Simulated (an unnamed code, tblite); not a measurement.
Cost and result up the ladder for Au(CO)Me (C2H3AuO) (7 atoms). The state is a singlet with charge 0. Geometry: PBE0-D4/def2-SVP.

Cartesian coordinates in Å:
```
Au -0.283 -0.005 0.547
C -1.185 -0.014 2.292
O -1.704 -0.017 3.297
C 0.657 0.007 -1.271
H -0.054 -0.212 -2.084
H 1.457 -0.750 -1.307
H 1.111 0.991 -1.473
```

The unnamed code on 4 threads of Arm Neoverse V2 on a shared host; xTB runs through tblite. Times are rough, summed over both states, and most runs start from the orbitals of an earlier one. PBE0-D4/def2-TZVP serves as the yardstick here, not as an exact answer. The other state is a doublet.

In the def2 sets Au takes a core potential; there is no spin–orbit coupling. The xTB rows come from tblite.

Raw xTB energies of ions are shifted by several eV.

```tsv
level	functions	vertical IE (eV)	difference from PBE0-D4/def2-TZVP (eV)
PBE0-D4/def2-TZVP	151	9.47	0.00
r2SCAN-D4/def2-TZVP (with forces)	151	9.53	0.06
GFN2-xTB	24	13.38	3.91
PBE-D4/def2-TZVP	151	9.56	0.10
GFN1-xTB	27	14.39	4.92
```

Task: Estimate how long each takes.

Result: PBE-D4/def2-TZVP 2.6 s; PBE0-D4/def2-TZVP 3.4 s; r2SCAN-D4/def2-TZVP (with forces) 6.3 s. On shared hardware such times vary by a factor of up to 3.

Time and hardware: wall time on Arm Neoverse V2, r2SCAN-D4/def2-TZVP single point in the unnamed code (2 runs), 2.3 to 4 s each on 4 threads. Each time covers all that its run computed. The machines were shared with other jobs. The unnamed code was a development build.
